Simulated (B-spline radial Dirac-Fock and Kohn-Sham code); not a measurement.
## Ionisation of each subshell: Db³⁶⁺

System: the Db³⁶⁺ ion, 1s2 2s2 2p6 3s2 3p6 3d10 4s2 4p6 4d10 4f14 5s2 5p6 5d1 (predicted ground configuration); nuclear rms radius 5.9599 fm (A = 268).

Level of theory: relaxed Dirac-Fock hole states (ΔSCF) with Breit and QED corrections and a finite nucleus; an atomic code on a B-spline grid. The model has no electron correlation. Energies are counted from the vacuum level.

All terms are in eV, carry their sign (relaxation lowers the binding energy) and add up to the binding energy; ⟨r⟩ is the mean radius of the orbital in the initial state.

| subshell | −ε (Koopmans) | relaxation | Breit | self-energy | vacuum polarisation | binding energy | ⟨r⟩ (bohr) |
| --- | --- | --- | --- | --- | --- | --- | --- |
| K | 163224.1 | -101.24 | -772.76 | -600.31 | 186.02 | 161935.8 | 0.011 |
| L1 | 33328.3 | -53.16 | -104.05 | -108.64 | 33.41 | 33095.9 | 0.045 |
| L2 | 32322.5 | -60.20 | -172.45 | -18.21 | 6.48 | 32078.2 | 0.036 |
| L3 | 24743.7 | -50.74 | -80.81 | -10.04 | -0.91 | 24601.2 | 0.048 |
| M1 | 9712.5 | -24.50 | -22.34 | -25.48 | 8.02 | 9648.2 | 0.119 |
| M2 | 9248.0 | -26.42 | -36.91 | -4.99 | 1.74 | 9181.4 | 0.111 |
| M3 | 7422.7 | -21.64 | -16.42 | -2.86 | -0.29 | 7381.5 | 0.133 |
| M4 | 6713.1 | -25.58 | -15.65 | 1.39 | -0.33 | 6672.9 | 0.114 |
| M5 | 6378.9 | -24.11 | -10.58 | 0.59 | -0.30 | 6344.5 | 0.120 |
| N1 | 3522.0 | -6.74 | -6.08 | -7.22 | 2.29 | 3504.2 | 0.255 |
| N2 | 3301.2 | -7.06 | -9.90 | -1.29 | 0.48 | 3283.5 | 0.251 |
| N3 | 2781.2 | -5.14 | -4.00 | -0.72 | -0.11 | 2771.2 | 0.289 |
| N4 | 2437.1 | -5.71 | -3.44 | 0.44 | -0.11 | 2428.3 | 0.281 |
| N5 | 2346.3 | -5.20 | -2.12 | 0.23 | -0.10 | 2339.1 | 0.292 |
| N6 | 1899.8 | -6.34 | -0.97 | 0.44 | -0.09 | 1892.8 | 0.271 |
| N7 | 1873.8 | -6.05 | -0.35 | 0.35 | -0.08 | 1867.6 | 0.276 |
| O1 | 1628.2 | -0.90 | -2.02 | -2.32 | 0.74 | 1623.7 | 0.490 |
| O2 | 1522.3 | -0.96 | -3.11 | -0.40 | 0.15 | 1518.0 | 0.496 |
| O3 | 1354.8 | -0.66 | -1.27 | -0.22 | -0.04 | 1352.6 | 0.554 |
| O4,5 | 1191.4 | -0.57 | -0.78 | 0.11 | -0.04 | 1190.1 | 0.584 |

For the deepest level, K (1s), the Breit terms make up -0.477 % of the binding energy, QED -0.256 % and orbital relaxation -0.063 %.

Spin-orbit splittings: 2p 7476.9 eV, 3p 1799.9 eV, 3d 328.4 eV, 4p 512.3 eV, 4d 89.21 eV, 4f 25.22 eV, 5p 165.5 eV.

Values without a named source are computed, but for edge energies of neutral atoms, which are taken from tables.
